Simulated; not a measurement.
Frontier orbitals of `N=C[O][AlH2]`.

Total charge 0; spin multiplicity 1. The geometry is a stationary point of PBE0-D4/def2-TZVP. It is one conformer, not always the lowest. Basis def2-TZVPP.

```json
{"functional": "PBE", "HOMO (eV)": "-6.45", "LUMO (eV)": "-2.36", "gap (eV)": "4.09"}
{"functional": "B97M-V", "HOMO (eV)": "-6.99", "LUMO (eV)": "-2.26", "gap (eV)": "4.73"}
{"functional": "PBE0", "HOMO (eV)": "-8.01", "LUMO (eV)": "-1.58", "gap (eV)": "6.43"}
{"functional": "r2SCAN0", "HOMO (eV)": "-8.26", "LUMO (eV)": "-1.36", "gap (eV)": "6.90"}
{"functional": "HSE06 (plane-wave form)", "HOMO (eV)": "-7.61", "LUMO (eV)": "-1.94", "gap (eV)": "5.67"}
{"functional": "ωB97M-V", "HOMO (eV)": "-10.44", "LUMO (eV)": "0.03", "gap (eV)": "10.47"}
```

From PBE to PBE0 the HOMO moves by −1.56 eV and the LUMO by +0.78 eV, and with ωB97M-V by −3.99 and +2.39 eV, so the gap grows from 4.09 to 10.47 eV with exact exchange. A positive LUMO is unbound and depends on the basis.

Wall-clock times of runs on this molecule (8 atoms): PBE0-D4/def2-TZVPP single point, 2.8 s; PBE0-D4/def2-TZVP relaxation, 1.9 min. They ran on 2 threads of Arm Neoverse V1. The hosts were shared, so the times are rough. The program was a development build.
